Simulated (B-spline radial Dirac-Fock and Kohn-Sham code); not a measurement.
# Photoemission from Th³⁺ at 5410 eV, detector at θ = 54.7°, φ = 0°

System: Th³⁺ in the configuration 1s2 2s2 2p6 3s2 3p6 3d10 4s2 4p6 4d10 4f14 5s2 5p6 5d10 5f1 6s2 6p6. Level of theory: Dirac-Hartree-Slater photoionisation with a Latter tail; cross sections with all multipoles, angular parameters from the dipole term and its interference with E2; a B-spline atomic structure program. Thresholds are orbital energies of the model. For linearly polarised light dσ/dΩ = σ/(4π) [1 + β P₂(cos θ) + (δ + γ cos²θ) sin θ cos φ], with θ from the polarisation vector and φ the angle between the beam and the projection of the electron momentum on the plane normal to the polarisation. The dipole factor is 1 + βP₂ and the non-dipole term is the rest of the bracket. Open shells are filled statistically over j.

| subshell | threshold (eV) | σ (kb) | β | γ | δ | dipole factor | non-dipole term | dσ/dΩ (kb/sr) |
| --- | --- | --- | --- | --- | --- | --- | --- | --- |
| 3s | 5176.7 | 12.6 | 1.76 | 1.80 | 0.004 | 1.002 | +0.494 | 1.50 |
| 3p1/2 | 4850.8 | 19.0 | 1.11 | 0.67 | 0.136 | 1.001 | +0.293 | 1.96 |
| 3p3/2 | 4054.2 | 46.8 | 1.34 | 0.16 | 0.028 | 1.001 | +0.066 | 3.97 |
| 3d3/2 | 3520.5 | 61.7 | 1.10 | -0.14 | 0.056 | 1.001 | +0.008 | 4.95 |
| 3d5/2 | 3356.1 | 82.5 | 1.17 | -0.03 | 0.054 | 1.001 | +0.037 | 6.81 |
| 4s | 1329.2 | 4.47 | 1.82 | 0.31 | -0.004 | 1.002 | +0.080 | 0.385 |
| 4p1/2 | 1181.0 | 5.84 | 1.68 | 0.01 | -0.009 | 1.001 | -0.004 | 0.464 |
| 4p3/2 | 974.3 | 12.3 | 1.71 | -0.05 | 0.009 | 1.001 | -0.008 | 0.974 |
| 4d3/2 | 733.0 | 11.3 | 1.41 | 0.35 | 0.064 | 1.001 | +0.147 | 1.03 |
| 4d5/2 | 694.4 | 15.0 | 1.34 | 0.43 | 0.061 | 1.001 | +0.168 | 1.40 |
| 4f5/2 | 376.3 | 3.71 | 0.99 | 1.00 | 0.219 | 1.001 | +0.452 | 0.429 |
| 4f7/2 | 366.3 | 4.55 | 0.96 | 1.02 | 0.223 | 1.001 | +0.461 | 0.529 |
| 5s | 313.1 | 1.21 | 1.83 | 0.17 | -0.005 | 1.002 | +0.042 | 0.100 |
| 5p1/2 | 255.8 | 1.43 | 1.72 | 0.00 | -0.010 | 1.002 | -0.010 | 0.113 |
| 5p3/2 | 207.8 | 2.87 | 1.75 | -0.04 | 0.009 | 1.002 | -0.002 | 0.228 |
| 5d3/2 | 122.8 | 2.04 | 1.44 | 0.42 | 0.061 | 1.001 | +0.165 | 0.190 |
| 5d5/2 | 115.6 | 2.70 | 1.35 | 0.50 | 0.060 | 1.001 | +0.185 | 0.255 |
| 5f5/2 | 28.95 | 0.0221 | 0.99 | 1.02 | 0.213 | 1.001 | +0.451 | 0.00256 |
| 5f7/2 | 28.18 | 0.0266 | 0.95 | 1.04 | 0.217 | 1.001 | +0.460 | 0.00310 |
| 6s | 70.60 | 0.253 | 1.84 | 0.14 | -0.005 | 1.002 | +0.035 | 0.0208 |
| 6p1/2 | 53.74 | 0.258 | 1.73 | 0.00 | -0.010 | 1.002 | -0.010 | 0.0204 |
| 6p3/2 | 45.32 | 0.492 | 1.75 | -0.03 | 0.010 | 1.002 | 0.000 | 0.0392 |

Values without a named source are computed, but for edge energies of neutral atoms, which are taken from tables.
